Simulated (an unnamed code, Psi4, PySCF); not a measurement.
C₂H₇BFNSe, singlet, at a GFN2-xTB geometry, atoms displaced at random by about 0.08 Å a coordinate. Base run: PySCF with HF/STO-3G, gradient.

The PySCF input:
```python
from pyscf import gto, scf

mol = gto.Mole()
mol.atom = '''
    B     0.25670686   -0.47842156   -0.25461703
    F     1.16516689   -0.80922341   -1.12331650
    N    -0.18350433   -1.19807973    0.80624218
    C    -0.97022480   -0.96401682    1.99642355
    C     0.40316257   -2.60126012    0.78543523
    H    -1.76112212   -1.61276064    1.81142007
    H    -0.42580567   -0.96690054    2.75871349
    H    -1.29065921    0.02650592    1.72306792
    H     1.04301973   -2.68275093    1.75090965
    H    -0.43870747   -3.26284915    0.84717105
    H     1.28855385   -2.86015266   -0.01309642
    Se   -0.13482955    1.33651211   -0.50453511
    H    -1.02847573    1.57035501    0.54266244
'''
mol.basis = 'sto-3g'
mol.verbose = 4
mol.build()

mf = scf.RHF(mol)
mf.kernel()
g = mf.nuc_grad_method()
grad = g.kernel()
```

Programs used: unnamed code, Psi4, PySCF; a row that names a program was run with it.

The coordinate followed is x of atom 11.

The base run was repeated with changes; each row names its change, and settings that it needs were set with it.

```
change                                                  dE/dx (Eh/bohr)  net force (Eh/bohr)
------------------------------------------------------  ---------------  -------------------
base                                                           0.083284             0.000000
density fitting = on                                           0.083282             0.000000
finite difference step (bohr) = 1e-4; conv_tol = 1e-11         0.083284                    -
finite difference step (bohr) = 0.01; conv_tol = 1e-11         0.083280                    -
conv_tol = 1e-6                                                0.083285             0.000000
code = psi4                                                    0.083282             0.000000
conv_tol = 1e-4                                                0.083264             0.000000
finite difference step (bohr) = 0.2; conv_tol = 1e-11          0.081877                    -
code = unnamed                                                  0.083285             0.000000
finite difference step (bohr) = 1e-5; conv_tol = 1e-11         0.083284                    -
conv_tol = 1e-11                                               0.083284             0.000000
finite difference step (bohr) = 0.05; conv_tol = 1e-11         0.083195                    -
```

The net force is zero for an exact gradient.
